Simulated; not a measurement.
Relaxation path of H3Si2 (intended: SMILES [SiH][SiH2]) (torsions set: H3-Si1-Si2-H4 = 60 deg). Method: PBE-D3(BJ)/def2-TZVP, unrestricted.

SMILES: [SiH][SiH2]
```xyz
5

Si     1.3181    -0.9669    -0.0872
Si    -0.6266     0.0662    -0.1123
H      2.3002     0.1818    -0.1572
H     -1.6099     0.9614    -0.7693
H     -1.3819    -0.2426     1.1259
```
Charge 0, spin multiplicity 2.

Energy above the end point at the optimiser's evaluations (trial steps that it rejected included):

(evaluation, kcal/mol): (1, 10.00); (2, 3.57); (3, 1.30); (4, 0.35); (5, 0.39); (6, 0.03); (7, 0.00); (8, 0.01); (9, 0.00); (10, 0.00); (11, 0.00); (12, 0.00)

Distances along the way (Å):

```csv
evaluation,Si1–Si2,Si1–H3,Si2–H4
1,2.20,1.51,1.48
3,2.27,1.56,1.53
5,2.29,1.53,1.50
7,2.28,1.54,1.50
9,2.28,1.54,1.50
12,2.28,1.54,1.50
```

Outcome: the intended bonds are there; minimum (C1). <S²> = 0.77.
